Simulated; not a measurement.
Values are calculated unless marked as measured or tabulated.
Correlation energies from several functionals, in hartree. Species: Co4+ [Ar] 3d5; Rb7+ [Ar] 3d10 4s2; At12+ [Xe] 4f14 5d5; S+ [Ne] 3s2 3p3. Level of theory: non-relativistic Kohn-Sham, PBE, spin-polarised, spherical densities, point nucleus (a radial shooting solver on a logarithmic mesh with Libxc functionals). Every spin shell is full or empty, so the densities are truly spherical. Functionals are evaluated on that one density, not self-consistently.

functional,Co4+,Rb7+,At12+,S+
PW92,-2.0648,-2.9818,-8.1213,-1.1567
VWN5,-2.0752,-2.9955,-8.1541,-1.1627
Chachiyo,-2.0254,-2.9437,-8.0371,-1.1333
PBEsol,-1.2005,-1.7631,-5.2523,-0.63551
P86,-1.1840,-1.7635,-5.2894,-0.61486
AM05,-1.8978,-2.7565,-7.6684,-1.0479
OP (B88),-1.0374,-1.5028,-4.0355,-0.56329
SCAN,-1.0330,-1.5455,-4.6955,-0.53955
r2SCAN,-1.0409,-1.5579,-4.7119,-0.54465
B95,-1.2570,-1.9190,-5.9511,-0.62982

Cost: 4 timed runs behind this took 0.13 to 0.26 s of wall time each, on one thread (processor not recorded).
